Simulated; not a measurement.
Question: Fl, configuration [Rn] 5f14 6d10 7s2 7p2 (a chosen configuration; the ground configuration is not known). All-electron calculation, Dirac Kohn-Sham, PBE, spin-unpolarised, spherical densities, finite nucleus; open shells fill j = l - 1/2 first; Fermi nuclear charge, rms radius 6.1 fm (estimated from 0.836 A^(1/3) + 0.57 fm). Program: a radial shooting solver on a logarithmic mesh with Libxc functionals. Some entries of the table are withheld. Estimate them.

orbital,occ.,eigenvalue (hartree),r(max) (bohr),<r> (bohr)
1s1/2,2,-7383.571,0.005021,0.009488
2s1/2,2,-1513.395,0.03342,0.03887
2p1/2,2,-1478.439,(1),0.02992
2p3/2,4,-1036.961,(2),0.04369
3s1/2,2,-407.1045,0.09661,0.1034
3p1/2,2,-389.1646,0.08752,0.09524
3p3/2,4,-282.1097,0.1115,0.1198
3d3/2,4,-253.2047,0.08411,0.1020
3d5/2,6,-235.3505,0.08990,0.1085
4s1/2,2,-117.2509,0.2142,0.2219
4p1/2,2,-108.2772,0.2081,(3)
4p3/2,4,-77.60356,0.2518,(4)
4d3/2,4,-63.48909,0.2377,0.2527
4d5/2,6,-58.63647,0.2488,0.2643
4f5/2,6,-40.13985,0.2028,0.2434
4f7/2,8,-38.70394,0.2075,0.2488
5s1/2,2,-30.89254,0.4259,0.4379
5p1/2,2,-26.81513,0.4287,0.4437
5p3/2,4,-17.92762,0.5100,0.5302
5d3/2,4,-11.94834,0.5255,0.5584
5d5/2,6,-10.70617,0.5480,0.5836
6s1/2,2,-5.80421,0.8380,0.8862
6p1/2,2,-4.29264,0.8756,0.9400
5f5/2,6,-3.61531,0.5840,0.6666
5f7/2,8,-3.34448,0.5960,0.6824
6p3/2,4,-2.36242,1.067,1.168
6d3/2,4,-0.62641,1.258,1.497
7s1/2,2,-0.48465,1.907,(5)
6d5/2,6,-0.46990,1.335,1.618
7p1/2,2,(6),2.250,2.821
7p3/2,0,(7),3.280,4.419

Answer: 
(1) 2p1/2 r(max) (bohr): 0.02144
(2) 2p3/2 r(max) (bohr): 0.03385
(3) 4p1/2 <r> (bohr): 0.2170
(4) 4p3/2 <r> (bohr): 0.2615
(5) 7s1/2 <r> (bohr): 2.213
(6) 7p1/2 eigenvalue (hartree): -0.18080
(7) 7p3/2 eigenvalue (hartree): -0.05164

The calculation behind this took 0.31 s on one thread (processor not recorded).
